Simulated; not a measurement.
Species: Th8+. Configuration: [Kr] 4d10 4f14 5s2 5p5 5d10 6s2 6p3 (not the ground configuration).

All-electron calculation, scalar-relativistic Kohn-Sham, PBE, spin-polarised, spherical densities, finite nucleus; open shells are filled with parallel spins first (spin-orbit coupling, left out, can overturn this in heavy ions); Fermi nuclear charge, rms radius 5.7848 fm. Program: a radial shooting solver on a logarithmic mesh with Libxc functionals.

Energy parts (hartree):
| part | energy |
|---|---|
| total | -26412.8029 |
| kinetic | 30755.7520 |
| electron-nucleus | -66264.3903 |
| Hartree | 9545.3023 |
| exchange-correlation | -449.4669 |

Orbitals (lengths in bohr, moments of r in powers of bohr; r(90%) holds 90 % of the orbital's charge):
orbital  occ.  eigenvalue (hartree)      <r^2>      <r>  r(90%)
1s up       1             -4043.189  0.0002786  0.01410  0.0261
1s down     1             -4043.174  0.0002786  0.01410  0.0261
2s up       1             -753.0985   0.004174  0.05923  0.0924
2s down     1             -753.0908   0.004174  0.05923  0.0924
2p up       3             -631.3566   0.003689  0.05486  0.0897
2p down     3             -631.3446   0.003689  0.05486  0.0897
3s up       1             -191.7323    0.02673   0.1528   0.224
3s down     1             -191.7228    0.02673   0.1528   0.224
3p up       3             -157.7169    0.02842   0.1565   0.234
3p down     3             -157.7064    0.02842   0.1565   0.234
3d up       5             -127.0936    0.02363   0.1422   0.220
3d down     5             -127.0833    0.02363   0.1422   0.220
4s up       1             -51.14456     0.1241   0.3317   0.474
4s down     1             -51.12878     0.1241   0.3317   0.474
4p up       3             -40.01082     0.1441   0.3563   0.515
4p down     3             -39.99454     0.1440   0.3562   0.514
4d up       5             -28.43061     0.1578   0.3704   0.548
4d down     5             -28.41249     0.1577   0.3702   0.548
4f up       7             -16.03448     0.1602   0.3695   0.574
4f down     7             -16.01459     0.1599   0.3692   0.574
5s up       1             -14.22087     0.5367   0.6933   0.977
5s down     1             -14.15981     0.5366   0.6933   0.978
5p up       3             -10.78318     0.6757   0.7766    1.10
5p down     2             -10.72228     0.6749   0.7763    1.10
5d up       5              -7.04244     0.9268   0.9052    1.31
5d down     5              -6.97802     0.9203   0.9025    1.30
6s up       1              -5.04466      2.244    1.423    1.98
6s down     1              -4.92370      2.231    1.418    1.98
6p up       3              -4.03820      2.941    1.629    2.27
6p down     0              -3.90744      2.961    1.633    2.29

The highest occupied level is 6p up at -109.88 eV. The electron density at the nucleus is 5.728e+06 e/bohr^3 (large components only). The spin density at the nucleus is -38.71 e/bohr^3 (1s -12.73, 2s 3.95, 3s 4.83, 4s 3.61, 5s -3.73, 6s -34.64). The density falls to 0.001 e/bohr^3 at r = 2.99 bohr. Summed over all electrons, <r^2> = 32.41 bohr^2, which gives a Langevin (diamagnetic) susceptibility term of -25.7 x 10^-6 cm^3/mol. Spin moment in Bohr magnetons: 4.

The run behind this took 0.53 s of wall time on one thread (processor not recorded).
